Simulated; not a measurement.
Reactions of `N[SiH](F)[Si](N)(Cl)Cl`.

Gas-phase electronic energies from the program, PBE0-D4/def2-TZVP geometries. CCSD(T)/CBS is the MP2 limit (def2-TZVPP, def2-QZVPP) plus CCSD(T) − MP2 in def2-TZVPP, frozen cores. This one scheme is used for every species. DFT in def2-TZVPP. For Se outer-core shells are correlated without core-valence functions, which leaves a few kJ/mol of doubt a bond. Scalar relativity is left out up to krypton. One conformer a species, not always the lowest.

| reaction | HF/CBS(def2) (kJ/mol) | PBE0-D4 (kJ/mol) | CCSD(T)/CBS(def2) (kJ/mol) |
| --- | --- | --- | --- |
| `N[SiH](F)[Si](N)(Cl)Cl` + HCl → `N[SiH](F)Cl` + `N[SiH](Cl)Cl` | -141 | -102 | -114 |
| `N[SiH](F)[Si](N)(Cl)Cl` + CH₄ → `C[Si](N)(Cl)Cl` + `N[SiH2]F` | -29 | -3 | -15 |
| `N[SiH](F)[Si](N)(Cl)Cl` + H–F → `N[Si](F)(Cl)Cl` + `N[SiH2]F` | -196 | -137 | -153 |
| `N[SiH](F)[Si](N)(Cl)Cl` + `N[SiH](N)O` → `N[Si@H](O)N[Si@@H](N)F` + `N[SiH](Cl)Cl` | -107 | -84 | -96 |
| `N[SiH](F)[Si](N)(Cl)Cl` → `Cl[Si]Cl` + `N[SiH](N)F` | 110 | 149 | 132 |
| `N[SiH](F)[Si](N)(Cl)Cl` + H₂ → `N[SiH2][Si](N)(Cl)Cl` + H–F | 133 | 127 | 132 |
| `N[SiH](F)[Si](N)(Cl)Cl` + NH₃ → `N[SiH](N)F` + `N[SiH](Cl)Cl` | -108 | -65 | -80 |
| `N[SiH](F)[Si](N)(Cl)Cl` + H₂O → `N[Si](O)(Cl)Cl` + `N[SiH2]F` | -150 | -102 | -116 |
| `N[SiH](F)[Si](N)(Cl)Cl` → `N[Si](N)(Cl)Cl` + `F[SiH]` | 168 | 211 | 192 |
| `N[SiH](F)[Si](N)(Cl)Cl` + H₂Se → `N[SiH](F)[SeH]` + `N[SiH](Cl)Cl` | -84 | -60 | -71 |

Largest T1 diagnostic: 0.015, for `F[SiH]`.

Wall-clock times of runs on species here (2 to 15 atoms): PBE0-D4/def2-TZVPP single point (22 runs), 0.05 to 14 s each on 2 to 4 threads, plus one NVIDIA H100 GPU for 3 of the runs; PBE0-D4/def2-TZVP vibrational analysis (18 runs), 0.15 s to 4.5 min each on 2 to 4 threads. They ran on various AMD EPYC, Arm Neoverse and Intel Xeon processors (where recorded). Some hosts and some GPUs were shared, so the times are rough. The program was a development build.
